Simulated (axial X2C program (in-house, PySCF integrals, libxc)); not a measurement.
Worked dissociation energy of TsCl: CCSD(T), spin-free

All values were computed with an in-house relativistic program for diatomic molecules. Spin-free means the one-electron spin-free X2C Hamiltonian. Basis: Ts dyall-cv3z [14s16p11d8f1g], Cl dyall-av3z [9s8p3d2f] (cores contracted in-house); Gaussian nuclei, density fitting, unrestricted open shells. Masses: Ts 294 u (mass number), Cl 34.969 u.

Molecular state: M_S = 0, Λ = 0 (closed shell).

Correlated methods: 14 electrons correlated (number of frozen shells: Ts 6 s, 5 p, 4 d, 2 f; Cl 2 s, 1 p), 244 virtual spin orbitals or spinors in MP2, 88 natural virtuals in coupled cluster.

- E(Ts) (2M_S = 1, M_L = 0): -53032.788380 hartree
- E(Cl) (2M_S = 1, M_L = 0): -461.095853 hartree
- E(TsCl) at Re: -53493.964049 hartree
- ωe: 333.0 cm⁻¹
- ωexe: 1.08 cm⁻¹

Task: Work out De and D0.

Result: De = -53032.788380 + (-461.095853) − (-53493.964049) = 0.07982 hartree = 2.172 eV. The zero-point energy is ωe/2 − ωexe/4 = 166 cm⁻¹ = 0.021 eV, so D0 = 2.151 eV.

Occupations by symmetry block were frozen at the best pattern of an incomplete PBE0 search. The closed shell is kept restricted, so the energy runs too high when the bond is stretched far. Dissociation energies refer to the lowest single-determinant-based atoms at the same level and basis. Coupled cluster ran in a truncated set of natural virtual spinors; the MP2 energy of the rest was added. (T) has no such correction and the atoms are truncated less, which lowers De at CCSD(T) by a hundredth of an eV or more. With the outer-core shells frozen, correlated bond lengths of heavy atoms tend to come out a few hundredths of an ångström too long. Spin–orbit coupling changes these values markedly for this molecule (Re by over 0.02 Å or De by over 0.25 eV), so the spin-free numbers are a model. Spin-free De lacks the spin–orbit lowering of the heavy p-block atom, a tenth of an eV or more for 4p and 5p, up to an eV for 6p and one to two eV for 7p atoms, less what an open-shell molecule gains itself.

Each atomic determinant is the lowest at this level and need not be a pure term. Totals compare only within one Hamiltonian and basis.

A run of the calculation behind this (2 atoms in its input) took 47 s (wall time) on one thread of Intel Xeon at 2.3 GHz. The host was shared with other jobs.
